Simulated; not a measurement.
`[SiH3]/C=C\CCl` + `OB(F)F` → `FB(F)O[SiH3]` + `C=CCCl`  (ligand exchange at the Si–C bond)

Program: an electronic-structure code. Geometries: PBE0-D4/def2-TZVP. ΔE: electronic, gas phase. CBS: MP2 limit from def2 TZ/QZ plus the TZ coupled-cluster correction, frozen cores. This one scheme is used for every species. Functionals use def2-TZVPP. Each species was taken in one conformer, which may not be the lowest.

`[SiH3]/C=C\CCl`:

Cartesian coordinates in Å:
```
Si 1.067 -0.252 -1.476
C 0.495 0.934 -0.159
C -0.400 0.748 0.812
C -1.191 -0.486 1.039
Cl -0.825 -1.173 2.655
H 2.551 -0.316 -1.454
H 0.524 -1.622 -1.287
H 0.647 0.243 -2.815
H 0.971 1.914 -0.188
H -0.599 1.549 1.522
H -0.978 -1.262 0.308
H -2.261 -0.276 1.041
```

`OB(F)F`:

```xyz
5

O     0.343    0.034    0.957
B     0.078   -0.130   -0.352
F     0.925   -0.801   -1.106
F    -1.015    0.363   -0.921
H    -0.331    0.535    1.423
```

`FB(F)O[SiH3]`:

Cartesian coordinates in Å:
```
F 0.420 2.489 -1.106
B 0.516 1.413 -0.349
F 1.453 1.407 0.592
O -0.308 0.374 -0.536
Si -0.476 -1.104 0.200
H -0.799 -0.912 1.634
H -1.587 -1.791 -0.494
H 0.782 -1.877 0.059
```

`C=CCCl`:

```xyz
9

C    -0.095    1.078    0.920
C     0.475    0.057    0.297
C    -0.244   -0.824   -0.655
Cl    0.508   -0.762   -2.283
H     0.456    1.690    1.625
H    -1.135    1.337    0.748
H     1.521   -0.180    0.471
H    -1.285   -0.526   -0.772
H    -0.201   -1.870   -0.351
```

```
         level  ΔE (kJ/mol)
    r2SCANh-D4        -89.5
MP2/def2-TZVPP        -91.2
  HF/CBS(def2)       -118.1
 MP2/CBS(def2)        -91.9
```

Task: What does CCSD(T)/CBS give? (An estimate is asked.)

Result: The calculation gave: -91.8 kJ/mol. The listed levels differ from it by 2.3, 0.6, -26.3, -0.1 kJ/mol.

Task: What do rigid-rotor, harmonic-oscillator terms from PBE0-D4/def2-TZVP frequencies (298.15 K, 1 bar) make of the CCSD(T)/CBS value? (Best estimate.)

Result: The calculation gave: ΔZPE = -0.3 kJ/mol, ΔH = -91.4 kJ/mol, ΔS = 10 J/(mol·K), ΔG = -94.3 kJ/mol. Modes under 50 cm⁻¹ make the entropy rough.

Largest T1 diagnostic among the species: 0.012.

In def2-TZVPP, CCSD(T) changes the Hartree–Fock value by +25.1 kJ/mol (the triples alone add +4.0 kJ/mol) and MP2 changes it by +24.9 kJ/mol. At CCSD(T), def2-SVP lies +7.8 kJ/mol from the extrapolated value and def2-TZVPP +0.7 kJ/mol. The D4 term adds +4.9 kJ/mol with B3LYP and +2.9 kJ/mol with PBE0; it sums over pairs of atoms, weighted by their polarisabilities, and B3LYP, whose exchange is more repulsive, gets the larger term.

B3LYP here is the variant with VWN-RPA as its local correlation; programs differ in this.

CCSD(T)/CBS has its own doubt, a few kJ/mol and more with outer-core shells, so smaller differences from it don't rank the levels.

Wall times of runs on species here (5 to 12 atoms): PBE0-D4/def2-TZVPP single point (4 runs), 0.75 to 3.6 s each; CCSD(T)/def2-SVP single point (4 runs), 0.7 to 5 s each; r2SCANh-D4/def2-TZVPP single point (4 runs), 1.2 to 6.5 s each; CCSD(T)/def2-TZVPP single point (4 runs), 7 s to 3.2 min each; PBE0-D4/def2-TZVP relaxation (4 runs), 7 to 98 s each; PBE0-D4/def2-TZVP vibrational analysis (4 runs), 20 s to 3.3 min each. They ran on 2 to 4 threads of various Arm Neoverse and Intel Xeon processors (where recorded). Some hosts were shared, so the times are rough. The program was a development build.
